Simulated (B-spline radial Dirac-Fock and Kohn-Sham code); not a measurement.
Conversion-electron coefficients: Ds, 32.1 keV

Z = 110 (darmstadtium), transition energy 32.1 keV. These are calculated numbers from a B-spline atomic structure program; the model is a Dirac-Hartree-Slater potential of the neutral atom with a Latter tail (no hole, which puts coefficients of high multipoles low close above an edge), finite nucleus with surface currents. The K shell is not open to conversion at this energy. Subshells that would emit electrons below 1 keV are left out.

```
subshell  electron energy (keV)      E2      E3        M1      M2        M4
      L3                   5.96    4260  195000      1.39   17100  2.29e+08
      M1                  22.23    75.8    2490       143   10300  6.21e+06
      M2                  22.69    1730  145000      27.6     650    218000
      M3                  25.07    1310   81200     0.391    5520  1.49e+08
      M4                  25.81    24.4   14000    0.0606     127  1.62e+06
      M5                  26.23    8.34   29200    0.0270    2.62  4.42e+07
      N1                  29.30    25.6    1100      42.0    3210  2.91e+06
      N2                  29.53     517   49300      8.14     219    125000
      N3                  30.21     396   26200     0.115    1680  5.30e+07
      N4                  30.56    8.35    4930    0.0197    45.4    702000
      N5                  30.68    2.59   10500   0.00864   0.909  1.66e+07
      N6                  31.15  0.0983    28.6  0.000537  0.0348     43800
      N7                  31.18   0.103    9.16  0.000394  0.0122     40600
   total                           8690  590000       241   40800  5.29e+08
```

Q: For a pure E2 transition, what fraction of decays emits a photon?

A: 1/(1 + α) = 0.000115 with the total α = 8690; the total includes the outer subshells that are not listed.
